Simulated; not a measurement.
Coupled-cluster diagnostics for Cu(NH3)(CN) (CH₃CuN₂).

Geometry of the singlet (r2SCAN-D4/def2-SVP):

```xyz
7

Cu   -0.3300    0.2212   -0.4316
N     0.7607   -0.5108    0.9947
H     1.3864    0.1888    1.4038
H     1.3553   -1.2801    0.6736
H     0.1963   -0.8814    1.7645
C    -1.3551    0.9098   -1.7721
N    -2.0136    1.3525   -2.6331
```

Correlated methods freeze 12 core orbitals.

Task: Estimate the CCSD(T) correlation energy, the shares of MP2 and (T), T1 and the reference's ⟨S²⟩ for: charge 0, singlet, own geometry in def2-TZVPP; and the rough time on 4 threads of Arm Neoverse V2 on a shared host.

Result: 
```tsv
state	basis	correlation (eV)	MP2 share (%)	(T) share (%)	T1	⟨S²⟩ (pure)	wall time	remarks
charge 0, singlet, own geometry	def2-TZVPP	-29.643	101.8	4.6	0.022	0.00 (0.00)	51 s	test for broken spin undecided
```
Customary marks for T1 are 0.02 (closed shells), 0.045 (open shells) and about 0.05 (3d metals). T1 exceeds 0.02 in 1 of 1 rows and 0.045 in 0; the higher it lies, the less the single-reference result can be trusted.
